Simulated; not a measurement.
**Energy profile**

The step: CH₈Si₂ ([CH3][SiH2][SiH3]) + H₂O → CH₆OSi ([CH3][SiH2][OH]) + SiH₄; bonds formed: Si1–O7, Si2–H6; bonds broken: Si1–Si2, H6–O7 (atoms numbered as in the saddle structure below).

| atom | x (Å) | y (Å) | z (Å) |
| --- | --- | --- | --- |
| Si1 | 0.3359 | -1.0239 | 0.1060 |
| Si2 | -0.4548 | 1.4654 | 1.1074 |
| H3 | -0.1772 | -1.4809 | 1.4198 |
| H4 | 1.1415 | -2.2086 | -0.3625 |
| C5 | -0.8725 | -0.7664 | -1.2970 |
| H6 | 1.4430 | 0.8240 | 0.3033 |
| O7 | 1.9336 | -0.0695 | 0.1107 |
| H8 | -0.0480 | 1.9828 | 2.4551 |
| H9 | -1.8159 | 0.8743 | 1.3205 |
| H10 | -0.7117 | 2.6917 | 0.2771 |
| H11 | -1.1951 | -1.7396 | -1.6787 |
| H12 | -0.3775 | -0.2392 | -2.1175 |
| H13 | -1.7446 | -0.1837 | -1.0007 |
| H14 | 2.5432 | -0.1261 | -0.6432 |

Electronic energies by CCSD(T) at an estimated basis limit (MP2 extrapolated from triple and quadruple zeta, plus CCSD(T) − MP2 in triple zeta), on PBE0-D4/def2-TZVP structures; CH$_{10}$OSi$_{2}$, closed shell; no counterpoise correction. Program: an electronic-structure code. Basis: def2-TZVPP and def2-QZVPP. Cores are frozen in the correlated methods. Extrapolation: Hartree–Fock as exp(−7.88 √X), correlation as X^−2.97.

(1) Give the profile in kcal/mol, counted from the separated reactants. (To be estimated.)

The T1 diagnostic stays at or below 0.013.

Answers

(1) By the calculation:
| point | kcal/mol |
| --- | --- |
| separated: CH$_{8}$Si$_{2}$ (linked as [CH3][SiH2][SiH3]; Si1, Si2, H3, H4, C5, H8, H9, H10, H11, H12, H13; singlet) + H$_{2}$O (H6, O7, H14; singlet) | 0.00 |
| start structure | -2.55 |
| saddle | 41.20 |
| end structure | -22.67 |
| separated: CH$_{6}$OSi (linked as [CH3][SiH2][OH]; Si1, H3, H4, C5, O7, H11, H12, H13, H14; singlet) + SiH$_{4}$ (Si2, H6, H8, H9, H10; singlet) | -21.33 |

For scale, one of the runs: CCSD(T)/def2-TZVPP, 286 basis functions, launched by `dft run in.yaml --threads 8 --pin off --events-out ev --progress --plain --max-ram 19148MiB`. Time: 89 s of wall clock on 8 CPU threads of an Arm Neoverse V2; the host was shared. Peak host memory: 8.3 GiB.
